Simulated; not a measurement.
**A basis-limit estimate, worked out**

An elementary step of C2H8BFO, closed shell (C₂H₇BO ([CH3][B]([CH3])[OH]) + HF → C₂H₆BF ([CH3][B]([CH3])[F]) + H₂O; bonds formed: B1–F6, O2–H5; bonds broken: B1–O2, H5–F6). “Start” is the structure reached by relaxing down from the saddle towards the reactants; PBE0-D4/def2-TZVP structures. The saddle:

B1  (0.095, -0.004, 0.113)
O2  (1.613, -0.156, 0.200)
C3  (-0.675, -1.291, 0.573)
C4  (-0.411, 0.932, -1.047)
H5  (1.292, 0.572, 1.153)
F6  (0.302, 0.970, 1.516)
H7  (2.056, 0.363, -0.479)
H8  (-0.701, -2.021, -0.243)
H9  (-1.712, -1.065, 0.833)
H10  (-0.206, -1.777, 1.432)
H11  (-0.377, 0.401, -2.005)
H12  (0.176, 1.850, -1.154)
H13  (-1.451, 1.227, -0.890)
(Å)

Basis: def2-TZVPP and def2-QZVPP; cores frozen in the correlated methods.

Energies in eV:

| quantity | saddle | start |
| --- | --- | --- |
| Hartree–Fock, triple zeta (X = 3) | -7606.32854 | -7607.80666 |
| Hartree–Fock, quadruple zeta (X = 4) | -7606.66731 | -7608.16861 |
| MP2 correlation, X = 3 | -27.05643 | -26.48071 |
| MP2 correlation, X = 4 | -29.06805 | -28.51824 |
| CCSD(T) correlation, X = 3 | -28.99932 | -28.45869 |

**Question.** Work out the barrier at the basis limit: extrapolate Hartree–Fock as E(X) = E∞ + A exp(−7.88 √X) and the MP2 correlation as E(X) = E∞ + B X^−2.97 (the exponents that Neese and Valeev fitted for def2-TZVPP and QZVPP), then add CCSD(T) − MP2 in triple zeta.

**Answer.** Each step is linear, so take the differences first (saddle − start): Hartree–Fock 1.47812 (X = 3) and 1.50130 (X = 4); MP2 correlation -0.57572 and -0.54981; CCSD(T) correlation -0.54063.
Two points give E∞ = E(4) + w [E(4) − E(3)], with w = 1/(exp(7.88 (2 − √3)) − 1) = 0.1377 for Hartree–Fock and w = 1/((4/3)^2.97 − 1) = 0.7407 for the correlation.
Hartree–Fock: 1.50130 + 0.1377 × 0.02318 = 1.5045 eV.
MP2 correlation: -0.54981 + 0.7407 × 0.02591 = -0.5306 eV.
CCSD(T) − MP2: -0.54063 − (-0.57572) = 0.0351 eV.
Sum: 1.5045 + (-0.5306) + 0.0351 = 1.0090 eV, or 23.27 kcal/mol. Plain CCSD(T) in triple zeta gives 0.9375 eV, so the larger basis shifts the result by 0.0715 eV.

No T1 diagnostic of these runs exceeds 0.012.

Steps of this kind, hydrogen fluoride cutting a network bond, underlie vapour etching and the fluorination step of atomic layer etching.

Labels in which every atom is bracketed show which atoms are joined, not bond orders.

For scale, one of the runs: CCSD(T)/def2-TZVPP, 267 basis functions, launched by `dft run in.yaml --threads 8 --pin off --events-out ev --progress --plain --max-ram 19148MiB`. Time: 2.1 min of wall clock on 8 CPU threads of an Arm Neoverse V1; the host was shared. Peak host memory: 7.4 GiB.
